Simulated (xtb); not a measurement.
Someone meant to run GFN2-xTB in xtb on C6H12N, doublet, at a GFN2-xTB geometry, atoms displaced at random by about 0.06 Å a coordinate.

Here is a job for xtb.
```
$ xtb mol.xyz --gfn 2 --chrg 0 --uhf 1 --opt --iterations 3 --json

# file mol.xyz
19

C      2.97998975     0.21360705     0.17992027
C      1.55608115     0.58340297    -0.01339833
N      0.65464094    -0.45572120     0.10184099
C     -0.77429001    -0.14804074     0.04786440
C     -1.28730529    -0.84496349     1.24795904
C     -1.35824156    -0.74974678    -1.27473364
C     -1.27471144     1.38931363    -0.07755159
H      3.35836241     0.75840124    -0.76232528
H      3.24937669    -0.83735615    -0.01599269
H      3.39785988     0.85043414     0.93166768
H     -1.08877591    -1.80693474     1.25948997
H     -2.41880348    -0.70729088     1.31560923
H     -1.03268060    -0.38766691     2.22860180
H     -2.38340144    -0.77478112    -1.29352250
H     -0.97532282    -0.44946735    -2.08224499
H     -1.02140257    -1.94348829    -1.09828999
H     -0.75963275     1.90432990     0.81150302
H     -0.79511895     1.74987079    -0.93516235
H     -2.33920930     1.47228699    -0.08845570
```

What the program printed (banner, timings and long lists left out):

```
          :  Broyden damping             0.4000000          :
          :  net charge                          0          :
          :  unpaired electrons                  1          :
          ...................................................

 iter      E             dE          RMSdq      gap      omega  full diag
   1    -22.0058760 -0.220059E+02  0.312E+00    2.30       0.0  T
   2    -22.0169710 -0.110950E-01  0.207E+00    2.23       1.0  T
   3    -21.9602927  0.566782E-01  0.183E+00    2.14       1.0  T

   *** convergence criteria cannot be satisfied within 3 iterations ***

         #    Occupation            Energy/Eh            Energy/eV
      -------------------------------------------------------------
         1        2.0000           -0.6282998             -17.0969
       ...           ...                  ...                  ...
        15        2.0000           -0.4511517             -12.2765
        16        2.0000           -0.4427197             -12.0470
        17        2.0000           -0.4353285             -11.8459
        18        2.0000           -0.4251793             -11.5697
        19        2.0000           -0.4083670             -11.1122
ERROR STOP

Error termination. Backtrace:
        20        2.0000           -0.3931846             -10.6991
        21        1.0000           -0.3289529              -8.9513 (HOMO)
        22                         -0.2502715              -6.8102 (LUMO)
        23                         -0.0091985              -0.2503
        24                          0.0187869               0.5112
        25                          0.0590768               1.6076
        26                          0.0686126               1.8670
       ...                                ...                  ...
        40                          0.5533603              15.0577
      -------------------------------------------------------------
                  HL-Gap            0.0786814 Eh            2.1410 eV
             Fermi-level           -0.3253405 Eh           -8.8530 eV

########################################################################
[ERROR] Program stopped due to fatal error
-3- Single point calculation terminated
-2- xtb_calculator_singlepoint: Electronic structure method terminated
-1- scf: Self consistent charge iterator did not converge
########################################################################

abnormal termination of xtb
```

Q: What went wrong, and how is it mended?

A: --iterations 3 is too few SCF cycles. The run doesn't converge: `-1- scf: Self consistent charge iterator did not converge`. Mend: leave the default.
```diff
-$ xtb mol.xyz --gfn 2 --chrg 0 --uhf 1 --opt --iterations 3 --json
+$ xtb mol.xyz --gfn 2 --chrg 0 --uhf 1 --opt --json
```
The mended run converges to -21.80408 Eh.
